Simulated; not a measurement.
`CSBO` + SiH₄ → `CSB[SiH3]` + H₂O  (formal exchange of groups at a B–O bond)

Isolated molecules relaxed with PBE0-D4/def2-TZVP; ΔE leaves out vibrations. CBS: MP2 limit from def2 TZ/QZ plus the TZ coupled-cluster correction, frozen cores. This one scheme is used for every species. Functionals use def2-TZVPP. One conformer a species, not always the lowest.

```csv
level,ΔE (kJ/mol)
r2SCAN0-D4,122.5
CCSD/CBS(def2),119.3
```

(1) What does CCSD(T)/CBS give? (Estimate.)

(2) What do rigid-rotor, harmonic-oscillator terms from PBE0-D4/def2-TZVP frequencies (298.15 K, 1 bar) make of the CCSD(T)/CBS value? (Best estimate.)

Largest T1 diagnostic among the species: 0.015.

## Answers

(1) Computed: +116.2 kJ/mol. The listed levels differ from it by 6.3, 3.1 kJ/mol.

(2) The calculation gave: ΔZPE = -0.9 kJ/mol, ΔH = +118.7 kJ/mol, ΔS = 17 J/(mol·K), ΔG = +113.5 kJ/mol. Modes under 50 cm⁻¹ make the entropy rough.

From PBE to PBE0 (25 % exact exchange), in def2-TZVPP and without D4, ΔE moves by +3.6 kJ/mol. Leaving LDA and LC-ωPBE aside and taking each functional with its dispersion term where it has one, the values, not all of them listed here, spread over 23.3 kJ/mol, from revPBE-D4 to CAM-B3LYP-D4. LDA lies +5.0 kJ/mol from PBE without D4. At CCSD(T), def2-SVP lies +29.8 kJ/mol from the extrapolated value and def2-TZVPP +5.3 kJ/mol.

CCSD(T)/CBS has its own doubt, a few kJ/mol and more with outer-core shells, so smaller differences from it don't rank the levels.

Wall times of runs on species here (3 to 11 atoms): CCSD(T)/def2-SVP single point (4 runs), 0.15 to 4.3 s each; PBE-D4/def2-TZVPP single point (4 runs), 0.25 to 3.1 s each; LC-wPBE/def2-TZVPP single point (2 runs), 2.3 to 4 s each; PBE0-D4/def2-TZVP vibrational analysis (4 runs), 0.8 s to 3.2 min each. They ran on 2 threads of Arm Neoverse V2 (where recorded). Some hosts were shared with other jobs. The program was a development build.
